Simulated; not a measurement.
A geometry optimisation was started from the structure below. C2H6Cl2Si2, drawn as Cl[SiH2][C@@H]1[SiH2][C@@H]1Cl.

```xyz
12

Cl    -1.8202     0.8765    -1.3182
C     -0.0659     0.0014     0.7209
C     -1.4148    -0.1393     0.0967
Si     1.1808     1.2170     0.0081
Si    -0.2333    -1.5483    -0.3500
Cl     3.0990     0.7006     0.6676
H     -0.0325    -0.2139     1.8092
H     -2.2305    -0.4330     0.7898
H      1.1567     1.1876    -1.4624
H      0.8540     2.5724     0.4740
H     -0.6663    -2.7810     0.3239
H      0.1728    -1.4397    -1.7596
```
Charge 0, spin multiplicity 1.

### Question
Where does a relaxation with PBE0/def2-TZVP, restricted as run take it?

### Answer
After 10 energy evaluations the energy has fallen by 36.23 kJ/mol and the intended bonds are there. The end point (C1): minimum.

Final geometry:
```xyz
12

Cl    -1.9534     1.0574    -1.1104
C     -0.0206    -0.0613     0.6251
C     -1.4467    -0.1647     0.0638
Si     1.1643     1.2161    -0.0062
Si    -0.3488    -1.5849    -0.3862
Cl     3.0073     0.7836     0.8160
H      0.0417    -0.1742     1.7066
H     -2.2250    -0.3015     0.8062
H      1.3109     1.1603    -1.4778
H      0.8145     2.5885     0.4291
H     -0.5503    -2.8849     0.2854
H      0.2059    -1.6341    -1.7515
```

Another start of this set ends 153.6 kJ/mol lower at this level (C=[SiH]C[SiH](Cl)Cl; C1). Bonds are judged by distance (1.2 times the sum of covalent radii, 1.32 for bridging hydrogen, 1.5 where pieces are held stiffly; atoms across a flat four-ring of two O, N, S or halogen bridges, and doubly bridged s-block atoms, are not joined).
